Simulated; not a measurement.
One change: `[SiH3][CH2][AlH][Cl]` becomes `N=[CH][AlH][CH2][SiH3]`.

PBE0-D4/def2-TZVP geometries, multiplicity 1. Each molecule was computed in one conformer, which needn't be the lowest.

```
                               property  `[SiH3][CH2][AlH][Cl]`
  LUMO energy (ωB97M-V/def2-TZVPP) / eV                    0.31
     LUMO energy (PBE0/def2-TZVPP) / eV                   -1.32
HOMO–LUMO gap (ωB97M-V/def2-TZVPP) / eV                   10.69
      LUMO energy (PBE/def2-TZVPP) / eV                   -2.08
     HOMO energy (PBE0/def2-TZVPP) / eV                   -8.22
   HOMO–LUMO gap (PBE0/def2-TZVPP) / eV                    6.90
```

Problem. What does the change do to each property? (Estimate.)

Solution. The program gave:
| property | `N=[CH][AlH][CH2][SiH3]` | shift |
| --- | --- | --- |
| LUMO energy (ωB97M-V/def2-TZVPP) / eV | -0.21 | -0.52 |
| LUMO energy (PBE0/def2-TZVPP) / eV | -1.98 | -0.66 |
| HOMO–LUMO gap (ωB97M-V/def2-TZVPP) / eV | 8.82 | -1.87 |
| LUMO energy (PBE/def2-TZVPP) / eV | -2.85 | -0.77 |
| HOMO energy (PBE0/def2-TZVPP) / eV | -6.75 | 1.47 |
| HOMO–LUMO gap (PBE0/def2-TZVPP) / eV | 4.77 | -2.13 |

With PBE0 the HOMO rises by 1.47 eV and the LUMO falls by 0.66 eV, so the gap narrows by about 2.13 eV. PBE moves the HOMO by 1.57 eV and ωB97M-V by 1.35 eV.

Positive LUMOs are unbound, so they and the gaps depend on the basis.

Wall-clock times of runs on species here (10 to 13 atoms): PBE0-D4/def2-TZVPP single point (2 runs), 4.4 to 8.5 s each on 2 to 4 threads; PBE0-D4/def2-TZVP vibrational analysis, 5.2 min on 2 threads. They ran on Intel Xeon Platinum 8175M or Intel Xeon Platinum 8259CL. The hosts were shared, so the times are rough. The program was a development build.
